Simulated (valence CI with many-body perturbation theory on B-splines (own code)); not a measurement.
## Sensitivity of CI+MBPT for Rn⁸⁰⁺

Computed by configuration interaction combined with many-body perturbation theory (CI+MBPT): four valence electrons over a frozen Dirac-Fock core [He], radial functions for each j: 6 s, 6 p, 5 d, 3 f, 1 g, with the one-electron correlation potential Σ1, the two-electron term Σ2, the three-electron term Σ3, Breit, model QED; selected CI, second order for the rest, scaled by the run's own slope (own B-spline code, finite nucleus).

No measured spectrum was set against this ion. As an estimate, large intervals hold to a few tenths of a per cent, small ones and those within an open d or f shell to about a per cent.

The reference run has the lowest level (2s^2 2p1/2^2) J=0 and an ionisation energy of 26315.2 eV. Its largest variational space holds 7321 state functions.

Levels are named by their leading jj configuration (3d3/2^4 stands for four electrons in 3d with j = 3/2), which in mixed levels can hold well under half, so a name can repeat and another be missing. Letters in brackets count levels of one name in rising energy.

Changed runs:
A. scale of Σ1 1 → 0
B. lowest core n in screening and Σ2 1 → 1
C. scale of Σ1 1 → 0; scale of Σ2 1 → 0; three-electron term on → off
D. closed core [He] → [He] 2s1 (bad on purpose)

Excitation energies of the reference run in eV, and shifts in cm⁻¹:

```
                     Level  Reference      A  B      C
    (2s^2 2p1/2 2p3/2) J=1     2870.1  -2851  0  -2292
    (2s^2 2p1/2 2p3/2) J=2     2887.8  -2850  0  -2314
    (2s 2p1/2^2 2p3/2) J=2     3261.2   +814  0  +4083
    (2s 2p1/2^2 2p3/2) J=1     3369.4   +812  0  +6395
        (2s^2 2p3/2^2) J=2     5796.0  -5672  0  -4737
        (2s^2 2p3/2^2) J=0     5874.8  -5682  0  -4825
(2s 2p1/2 2p3/2^2) J=2 [a]     6098.3  -2036  0   +359
    (2s 2p1/2 2p3/2^2) J=3     6144.9  -2030  0  +1037
    (2s 2p1/2 2p3/2^2) J=0     6229.6  -2050  0   +656
(2s 2p1/2 2p3/2^2) J=1 [a]     6257.3  -2036  0  +3917
(2s 2p1/2 2p3/2^2) J=2 [b]     6264.0  -2036  0  +3372
(2s 2p1/2 2p3/2^2) J=1 [b]     6270.1  -2042  0  +2030
    Ionisation energy (eV)    26315.2   -0.7  0  -0.48
```

No effect on these energies: B.

Run D: It gave no result: the perturbation theory needs a core of closed shells. The program said: "the core must hold closed shells only".

Timing: 4 of the runs behind this took 4.3 to 5.1 s of wall time each, on one thread of Intel Xeon 6975P-C (Granite Rapids). The hosts were shared with other jobs.
